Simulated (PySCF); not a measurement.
C$_{2}$H$_{6}$ClSi (SMILES C[Si](C)Cl), doublet, geometry from GFN2-xTB; B3LYP/6-31G*, IEF-PCM(n-hexane) (PySCF).

The PySCF input:
```python
from pyscf import gto, scf, dft, solvent

mol = gto.Mole()
mol.atom = '''
    C    -1.386485   -1.417653   -0.105980
    Si    0.050431   -0.320001    0.495140
    C     1.737544   -0.953339   -0.124091
    Cl   -0.236339    1.580814   -0.239476
    H    -2.345478   -1.042675    0.238276
    H    -1.279791   -2.437624    0.248832
    H    -1.412281   -1.441922   -1.194634
    H     1.756931   -0.970893   -1.213007
    H     2.549877   -0.315096    0.209896
    H     1.936121   -1.959655    0.230189
'''
mol.basis = '6-31g*'
mol.charge = 0
mol.spin = 1
mol.verbose = 4
mol.build()

mf = dft.UKS(mol)
mf.xc = 'b3lyp'
mf = mf.PCM()
mf.with_solvent.method = 'IEF-PCM'
mf.with_solvent.eps = 1.8819
mf.with_solvent.r_probe = 0.5
mf.kernel()
```

What the program printed (banner, timings and long lists left out):

```
PySCF version 2.14.0

[INPUT] verbose = 4
[INPUT] num. atoms = 10
[INPUT] num. electrons = 49
[INPUT] charge = 0
[INPUT] spin (= nelec alpha-beta = 2S) = 1
[INPUT] symmetry False subgroup None
[INPUT] Mole.unit = angstrom
[INPUT] Symbol           X                Y                Z      unit          X                Y                Z       unit  Magmom
[INPUT]  1 C     -1.386485000000  -1.417653000000  -0.105980000000 AA   -2.620076925818  -2.678975909668  -0.200273174681 Bohr   0.0
[INPUT]  2 Si     0.050431000000  -0.320001000000   0.495140000000 AA    0.095300778188  -0.604714249587   0.935678993317 Bohr   0.0
[INPUT]  3 C      1.737544000000  -0.953339000000  -0.124091000000 AA    3.283482289381  -1.801549613867  -0.234498004523 Bohr   0.0
[INPUT]  4 Cl    -0.236339000000   1.580814000000  -0.239476000000 AA   -0.446615982554   2.987305513878  -0.452544053406 Bohr   0.0
[INPUT]  5 H     -2.345478000000  -1.042675000000   0.238276000000 AA   -4.432311051193  -1.970370186931   0.450276382057 Bohr   0.0
[INPUT]  6 H     -1.279791000000  -2.437624000000   0.248832000000 AA   -2.418454486683  -4.606441754667   0.470224331028 Bohr   0.0
[INPUT]  7 H     -1.412281000000  -1.441922000000  -1.194634000000 AA   -2.668824300927  -2.724837672985  -2.257531079094 Bohr   0.0
[INPUT]  8 H      1.756931000000  -0.970893000000  -1.213007000000 AA    3.320118409758  -1.834721866257  -2.292251017180 Bohr   0.0
[INPUT]  9 H      2.549877000000  -0.315096000000   0.209896000000 AA    4.818569181328  -0.595445142946   0.396645954642 Bohr   0.0
[INPUT] 10 H      1.936121000000  -1.959655000000   0.230189000000 AA    3.658738434019  -3.703211248635   0.434994166888 Bohr   0.0

nuclear repulsion = 205.960826842653
number of shells = 40
number of NR pGTOs = 180
number of NR cGTOs = 76
basis = 6-31g*
ecp = {}

******** <class 'pyscf.solvent._attach_solvent.PCMUKS'> ********
method = PCMUKS
initial guess = minao
damping factor = 0
level_shift factor = 0
DIIS = <class 'pyscf.scf.diis.CDIIS'>
diis_start_cycle = 1
diis_space = 8
diis_damp = 0
SCF conv_tol = 1e-09
SCF conv_tol_grad = None
SCF max_cycles = 50
direct_scf = True
direct_scf_tol = 1e-13
number electrons alpha = 25  beta = 24
XC library pyscf.dft.libxc version 7.1.2
    S. Lehtola, C. Steigemann, M. J. T. Oliveira, and M. A. L. Marques,  SoftwareX 7, 1–5 (2018)
XC functionals = b3lyp
    P. J. Stephens, F. J. Devlin, C. F. Chabalowski, and M. J. Frisch,  J. Phys. Chem. 98, 11623 (1994)
radial grids:
    Treutler-Ahlrichs [JCP 102, 346 (1995); DOI:10.1063/1.469408] (M4) radial grids

becke partition: Becke, JCP 88, 2547 (1988); DOI:10.1063/1.454033
pruning grids: <function nwchem_prune>
grids dens level: 3
symmetrized grids: False
atomic radii adjust function: <function treutler_atomic_radii_adjust>
small_rho_cutoff = 0
******** <class 'pyscf.solvent.pcm.PCM'> (In testing) ********

WARN: PCM is an experimental feature. It is still in testing.
Features and APIs may be changed in the future.

lebedev_order = 29 (302 grids per sphere)
eps = 1.8819
frozen = False
Set gradient conv threshold to 3.16228e-05
tot grids = 125144
PCM E_diel = -1.1300965153848e-05
Solvent Energy = -1.1300965153848e-05
init E= -829.605018545803

PCM E_diel = -0.00110496211579209
Solvent Energy = -0.00110496211579209
cycle= 1 E= -829.464440204749  delta_E= 0.141  |g|= 0.353  |ddm|= 1.98
PCM E_diel = -0.000666596483452915
Solvent Energy = -0.000666596483452915
cycle= 2 E= -829.442978463073  delta_E= 0.0215  |g|= 0.401  |ddm|= 0.751
PCM E_diel = -0.000619239274819302
Solvent Energy = -0.000619239274819302
cycle= 3 E= -829.533641579696  delta_E= -0.0907  |g|= 0.0182  |ddm|= 0.395
PCM E_diel = -0.000696329048326809
Solvent Energy = -0.000696329048326809
cycle= 4 E= -829.533815304683  delta_E= -0.000174  |g|= 0.0102  |ddm|= 0.0416
PCM E_diel = -0.000658473140103497
Solvent Energy = -0.000658473140103497
cycle= 5 E= -829.533882145753  delta_E= -6.68e-05  |g|= 0.00223  |ddm|= 0.017
PCM E_diel = -0.000663407269780605
Solvent Energy = -0.000663407269780605
cycle= 6 E= -829.5338856435  delta_E= -3.5e-06  |g|= 0.000702  |ddm|= 0.00406
PCM E_diel = -0.000661589295001943
Solvent Energy = -0.000661589295001943
cycle= 7 E= -829.533886047346  delta_E= -4.04e-07  |g|= 0.000173  |ddm|= 0.00155
PCM E_diel = -0.000661841719882087
Solvent Energy = -0.000661841719882087
cycle= 8 E= -829.533886072883  delta_E= -2.55e-08  |g|= 4.47e-05  |ddm|= 0.000328
PCM E_diel = -0.00066185514973148
Solvent Energy = -0.00066185514973148
cycle= 9 E= -829.533886075162  delta_E= -2.28e-09  |g|= 1.01e-05  |ddm|= 0.00011
PCM E_diel = -0.000661842423068712
Solvent Energy = -0.000661842423068712
cycle= 10 E= -829.533886075279  delta_E= -1.16e-10  |g|= 3.22e-06  |ddm|= 2.2e-05
PCM E_diel = -0.000661842162246253
Solvent Energy = -0.000661842162246253
Extra cycle  E= -829.533886075287  delta_E= -7.96e-12  |g|= 1.83e-06  |ddm|= 6.51e-06
converged SCF energy = -829.533886075287  <S^2> = 0.75110076  2S+1 = 2.0011005
```
